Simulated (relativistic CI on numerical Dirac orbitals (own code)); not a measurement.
Line list: Forbidden lines, Ts⁷²⁺

Computed by Dirac-Coulomb-Breit CI, orbitals from a KLI potential per configuration, model QED (radiative potential, 1s self-energy scaled to tabulated hydrogen-like ionisation energies up to Z = 110 and extrapolated), unscaled Slater integrals (own radial code, finite nucleus).

CI space (outside the closed core [Ar] 3d10): 4s²4p⁶4d⁹, 4s²4p⁶4d⁸4f, 4s²4p⁵4d¹⁰, 4s²4p⁵4d⁹4f, 4s4p⁶4d¹⁰, 4s²4p⁶4d⁸5s, 4s4p⁶4d⁹4f, 4s²4p⁶4d⁷4f5s, 4s²4p⁶4d⁸5p, 4s²4p⁶4d⁸5d, 4s²4p⁵4d⁹5s, 4s²4p⁶4d⁷5s5p, 4s²4p⁶4d⁸5f, 4s4p⁶4d⁸4f5s, 4s²4p⁵4d⁹5d, 4s²4p⁶4d⁸6p, 4p⁶4d¹⁰4f, 4s²4p⁶4d⁸6f, 4s²4p⁵4d⁹5g, 4s4p⁶4d⁹5p, 4s²4p⁵4d⁹6s, 4s²4p⁶4d⁸7p, 4s²4p⁶4d⁸7f, 4s²4p⁶4d⁷5s², 4s²4p⁶4d⁶4f5s², 4s²4p⁵4d⁷4f5s², 4s4p⁶4d⁷4f5s², 4p⁶4d¹⁰5s, 4p⁵4d¹⁰4f5s. Double excitations out of closed p, d and f shells are left out; levels of such configurations are missing from the list, as are those of other unlisted configurations, and high levels can miss mixing partners.

```tsv
λ vac (nm)	Lower	Upper	Type	A (s⁻¹)	gf	Branching (%)
6.0727	4s²4p⁶4d⁸4f ⁴H°13/2 [18]	4s²4p⁶4d⁸4f ²I°13/2 [63]	M1	1.28e+07	9.87e-05	57.2
6.1522	4s²4p⁶4d⁸4f ⁴H°11/2 [9]	4s²4p⁶4d⁸4f ²I°11/2 [43]	M1	1.81e+07	1.23e-04	83.8
6.3164	4s²4p⁶4d⁸4f ²H°9/2 [12]	4s²4p⁶4d⁸4f ²H°9/2 [46]	M1	1.49e+07	8.91e-05	60.5
6.3948	4s²4p⁶4d⁸4f ⁴H°13/2 [18]	4s²4p⁶4d⁸4f ⁴G°11/2 [59]	M1	1.33e+07	9.81e-05	28.7
6.4171	4s²4p⁶4d⁸4f ⁴I°15/2 [15]	4s²4p⁶4d⁸4f ²K°15/2 [55]	M1	1.70e+07	1.68e-04	84.0
6.5007	4s²4p⁶4d⁸4f ⁴G°9/2 [7]	4s²4p⁶4d⁸4f ²G°9/2 [38]	M1	1.43e+07	9.05e-05	36.8
6.5171	4s²4p⁶4d⁸4f ²H°11/2 [20]	4s²4p⁶4d⁸4f ²H°9/2 [61]	M1	2.59e+07	1.65e-04	41.2
6.5258	4s²4p⁶4d⁸4f ²I°13/2 [6]	4s²4p⁶4d⁸4f ²K°13/2 [37]	M1	1.68e+07	1.50e-04	91.6
6.5385	4s²4p⁶4d⁸4f ²H°11/2 [20]	4s²4p⁶4d⁸4f ⁴G°11/2 [59]	M1	1.47e+07	1.13e-04	31.7
6.5665	4s²4p⁶4d⁹ ²D5/2 [1]	4s²4p⁶4d⁹ ²D3/2 [2]	M1	5.58e+07	1.44e-04	99.6
6.5724	4s²4p⁶4d⁸4f ⁴I°15/2 [15]	4s²4p⁶4d⁸4f ⁴I°13/2 [51]	M1	6.15e+07	5.58e-04	78.8
6.5982	4s²4p⁶4d⁸4f ²G°9/2 [17]	4s²4p⁶4d⁸4f ²G°7/2 [52]	M1	3.81e+07	1.99e-04	8.5
6.6040	4s²4p⁶4d⁸4f ⁴G°11/2 [24]	4s²4p⁶4d⁸4f ⁴G°9/2 [64]	M1	2.78e+07	1.82e-04	48.6
6.6256	4s²4p⁶4d⁸4f ⁴H°13/2 [18]	4s²4p⁶4d⁸4f ⁴H°11/2 [54]	M1	4.61e+07	3.64e-04	63.7
6.6706	4s²4p⁶4d⁸4f ²G°7/2 [10]	4s²4p⁶4d⁸4f ²F°5/2 [39]	M1	1.99e+07	7.97e-05	2.6
6.6732	4s²4p⁶4d⁸4f ²I°13/2 [6]	4s²4p⁶4d⁸4f ⁴I°11/2 [33]	M1	6.45e+07	5.17e-04	88.3
6.7750	4s²4p⁶4d⁸4f ²G°9/2 [17]	4s²4p⁶4d⁸4f ⁴F°9/2 [47]	M1	1.74e+07	1.20e-04	31.7
6.7996	4s²4p⁶4d⁸4f ²G°9/2 [22]	4s²4p⁶4d⁸4f ²H°9/2 [61]	M1	2.66e+07	1.84e-04	42.4
6.8050	4s²4p⁶4d⁸4f ⁴H°11/2 [9]	4s²4p⁶4d⁸4f ⁴H°9/2 [34]	M1	5.41e+07	3.76e-04	73.9
6.9253	4s²4p⁶4d⁸4f ²H°9/2 [12]	4s²4p⁶4d⁸4f ²G°9/2 [38]	M1	1.59e+07	1.14e-04	40.9
```

Terms are leading LS components. Brackets give the number of a level in order of energy, since labels repeat. The list gives strong lines, with weight on those to low levels, among the lowest 400 of 3893 levels, so that lines to higher ones, which can be the strongest, are missing. Levels whose partners in the same complex of configurations lie outside the list can be far off, and so can their lines. Rates are taken at the computed energies, electric ones in the length gauge.

At this charge energies of transitions that change n are usually good to better than 1 %, and those within a shell (Δn = 0) to a few per cent.

LS names give the leading component of a level, which can be under half, so a name can repeat, a term be missing and a line seem to break the LS rules.

Cost: the run behind this took 3.9 s on one thread of AMD EPYC 7B13 (Zen 3). The host was shared, so the time is rough.
